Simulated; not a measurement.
Results of a calculation; reference values are marked as such.
Si3+, configuration [He] 2s1 2p6 3s1 3p1 (not the ground configuration).

Level of theory: scalar-relativistic Kohn-Sham, exchange-only PBE, spin-unpolarised, spherical densities, finite nucleus; Fermi nuclear charge, rms radius 3.1224 fm (a radial shooting solver on a logarithmic mesh with Libxc functionals).

Energy parts (eV):
total: -7666.247
kinetic: 7696.597
electron-nucleus: -17792.277
Hartree: 2931.901
exchange: -502.467

Orbitals (lengths in bohr, moments of r in powers of bohr; <r^-3> diverges for s and p1/2):
orbital,occ.,eigenvalue (eV),<r^4>,<r^-3>
1s,2,-1851.158,0.0007177,-
2s,1,-193.7806,0.2414,-
2p,6,-150.8166,0.2367,51.78
3s,1,-43.4696,18.37,-
3p,1,-34.2015,27.83,5.888
3d,0,-22.0454,58.42,0.3678
4s,0,-17.3538,378.5,-

The highest occupied level is 3p at -34.202 eV. The electron density at the nucleus is 1856 e/bohr^3 (large components only).

The calculation behind this took 0.1 s on one thread (processor not recorded).
